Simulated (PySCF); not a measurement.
Isomers of C5H10OSi. The calculation used PySCF, TDDFT wB97X-D/def2-SVPD, vertical, gas phase, core orbitals frozen in the response. Geometries: GFN2-xTB; one conformer of each isolated species. Triplets are in the Tamm–Dancoff approximation. 'Strongest' means the level of largest summed f among the lowest 8 singlets; it needn't be the same kind of state in each.

Problem. Rank by computed lowest singlet excitation energy, highest first.
A. `C=C/C=C/O[SiH2]C`
B. `C=C1[C@@H]([SiH2]OC1)C`
C. `CO[C@@H]1C=CC[SiH2]1`
D. `CO[SiH]1CC=CC1`
E. `C=C(OC)[C@@H]1C[SiH2]1`

Solution. D (6.93 eV), B (6.64 eV), C (6.30 eV), E (5.82 eV), A (5.62 eV).

```tsv
SMILES	S1 (eV)	HOMO (eV)	T1 (eV)	f (strongest)	f (S1)	S1 mainly
CO[SiH]1CC=CC1	6.93	-8.82	4.60	0.15	0.012	H→L+1 (62%)
C=C1CO[SiH2][C@H]1C	6.64	-9.06	4.32	0.21	0.213	H→L (86%)
CO[C@@H]1C=CC[SiH2]1	6.30	-8.70	4.58	0.14	0.021	H→L (87%)
C=C(OC)[C@@H]1C[SiH2]1	5.82	-7.93	4.33	0.29	0.291	H→L (90%)
C=C/C=C/O[SiH2]C	5.62	-7.87	3.21	0.96	0.959	H→L (97%)
```

H and L stand for HOMO and LUMO.

- `CO[SiH]1CC=CC1`: Löwdin shares by element: HOMO carbon 83% or more (atoms not listed hold the other 17%); LUMO silicon 25%, carbon 24% or more, hydrogen 8% or more, oxygen 8% (atoms not listed hold the other 35%).
- `C=C1CO[SiH2][C@H]1C`: Löwdin shares by element: HOMO carbon 67% or more, oxygen 6% (atoms not listed hold the other 27%); LUMO carbon 47% or more, silicon 14% (atoms not listed hold the other 39%).
- `CO[C@@H]1C=CC[SiH2]1`: Löwdin shares by element: HOMO oxygen 37%, carbon 24% or more, silicon 10% (atoms not listed hold the other 30%); LUMO carbon 60% or more (atoms not listed hold the other 40%).
- `C=C(OC)[C@@H]1C[SiH2]1`: Löwdin shares by element: HOMO carbon 62% or more, silicon 12% (atoms not listed hold the other 26%); LUMO silicon 37%, hydrogen 20% or more, carbon 10% or more (atoms not listed hold the other 33%).
- `C=C/C=C/O[SiH2]C`: Löwdin shares by element: HOMO carbon 76% or more (atoms not listed hold the other 24%); LUMO carbon 76% or more (atoms not listed hold the other 24%).

Timing: 5 timed runs behind this (TDDFT wB97X-D/def2-SVPD; inputs of 17 atoms) needed 59 s to 1.9 min of wall time each (median 1.8 min), on one thread of various Arm Neoverse processors. The hosts were shared with other jobs, which can slow a run.
